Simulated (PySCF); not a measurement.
ClH₆NSSi₂, SMILES N[SiH2]S[SiH2]Cl. Atoms are numbered in the order given.

```xyz
11

Si     1.5917    -0.0454     0.3462
Cl     1.2421     0.8472    -1.5202
S     -0.0278    -1.3004     0.9293
Si    -1.6673     0.1562     0.7459
N     -2.2676     0.4396    -0.8420
H      1.7998     1.0796     1.2926
H      2.8055    -0.8895     0.2321
H     -1.1541     1.4389     1.2928
H     -2.7501    -0.4377     1.5680
H     -1.6344     0.8766    -1.5084
H     -2.8055    -0.2932    -1.2974
```

Coordinates come from a B3LYP-D3(BJ)/def2-SVP optimisation. This is a generated structure with no PubChem entry under its InChIKey; it may be hypothetical. Other conformers were not sampled.

Method: r2SCAN/def2-TZVP in PySCF.

ESP charges are fitted to the potential on shells at 1.4 to 2.0 van der Waals radii. Atomic charges (e):

| atom | ESP fit | Mulliken | meta-Löwdin |
|---|---|---|---|
| Si1 | ? | 0.42 | 0.64 |
| Cl2 | -0.12 | -0.28 | -0.32 |
| S3 | ? | -0.35 | -0.41 |
| Si4 | 0.37 | 0.41 | 0.70 |
| N5 | -0.85 | -0.61 | -0.72 |
| H6 | 0.02 | -0.01 | -0.09 |
| H7 | 0.06 | -0.02 | -0.08 |
| H8 | ? | -0.02 | -0.10 |
| H9 | ? | -0.03 | -0.09 |
| H10 | ? | 0.25 | 0.25 |
| H11 | ? | 0.24 | 0.24 |

**Question.** Some entries are withheld; supply them. (Estimate from the structure and the level; the computed values follow.)

**Answer.** 
- Si1, ESP fit: 0.05
- S3, ESP fit: -0.21
- H8, ESP fit: -0.03
- H9, ESP fit: -0.01
- H10, ESP fit: 0.36
- H11, ESP fit: 0.37

Computed Mayer and Wiberg (Löwdin basis) orders of the bonds:
```tsv
bond	Mayer	Wiberg
Si1–Cl2	1.08	1.76
Si1–S3	1.19	1.64
S3–Si4	0.99	1.41
Si4–N5	1.20	1.60
Si1–H6	0.92	0.95
Si1–H7	0.93	0.95
Si4–H8	0.94	0.92
Si4–H9	0.95	0.93
N5–H10	0.90	0.94
N5–H11	0.91	0.95
```
